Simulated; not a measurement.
No+, 101 electrons, occupied as [Rn] 5f14 7p1 (not the ground configuration). Calculated with a radial shooting solver on a logarithmic mesh with Libxc functionals: scalar-relativistic Kohn-Sham, r2SCAN, spin-polarised, spherical densities, finite nucleus; open shells are filled with parallel spins first (spin-orbit coupling, left out, can overturn this in heavy ions); meta-GGA in the generalised Kohn-Sham scheme; Fermi nuclear charge, rms radius 5.9 fm (estimated from 0.836 A^(1/3) + 0.57 fm).

Radial electron density D(r) = 4 pi r^2 rho(r):

r (bohr),D(r) (e/bohr),spin D(r)
0.0005824,20.32,0.00000288
0.0006835,24.76,0.00000354
0.0008085,30.31,0.00000441
0.0009488,36.56,0.00000545
0.001122,44.24,0.00000684
0.001317,52.70,0.00000854
0.001558,62.81,0.0000109
0.001828,73.57,0.0000140
0.002163,85.91,0.0000186
0.002538,98.38,0.0000248
0.003003,111.8,0.0000347
0.003524,124.1,0.0000490
0.004168,135.9,0.0000720
0.004891,144.9,0.000106
0.005786,151.1,0.000161
0.00679,153.3,0.000240
0.008032,151.3,0.000363
0.009426,146.0,0.000533
0.01115,138.9,0.000777
0.01309,133.4,0.00108
0.01548,132.6,0.00145
0.01816,139.5,0.00182
0.02149,155.5,0.00214
0.02522,176.3,0.00226
0.02983,196.8,0.00204
0.035,206.9,0.00147
0.04141,202.0,0.000623
0.04859,185.5,-0.0000106
0.05748,168.0,0.0000768
0.06746,164.7,0.00116
0.0798,179.9,0.00278
0.09364,199.0,0.00337
0.1108,200.9,0.00165
0.13,177.1,-0.00150
0.1538,144.0,-0.00320
0.1805,131.8,-0.000887
0.2135,144.1,0.00336
0.2505,153.4,0.00398
0.2963,134.5,0.000568
0.3477,96.54,0.000390
0.4114,64.72,0.00745
0.4827,55.25,0.0120
0.5711,55.88,0.00271
0.6701,52.03,-0.0119
0.7927,41.45,-0.0103
0.9303,30.86,0.0133
1.1,22.48,0.0401
1.291,16.45,0.0438
1.528,10.99,0.0225
1.793,6.607,0.00128
2.121,3.289,0.00973
2.489,1.464,0.0603
2.944,0.6163,0.147
3.455,0.3649,0.229
4.087,0.3077,0.277
4.796,0.2680,0.262
5.673,0.1885,0.188
6.657,0.1023,0.102
7.875,0.03837,0.0384
9.242,0.01057,0.0106
10.93,0.001810,0.00181
12.83,0.0002190,0.000219

D(r) has 5 maxima, at r = 0.00684, 0.0361, 0.103, 0.249, 0.567 bohr, and minima at 0.0145, 0.0643, 0.179, 0.494 bohr, inside which lie 1.80, 10.72, 30.32, 63.05 electrons.

Time and hardware: the calculation behind this took 0.44 s on one thread (processor not recorded).
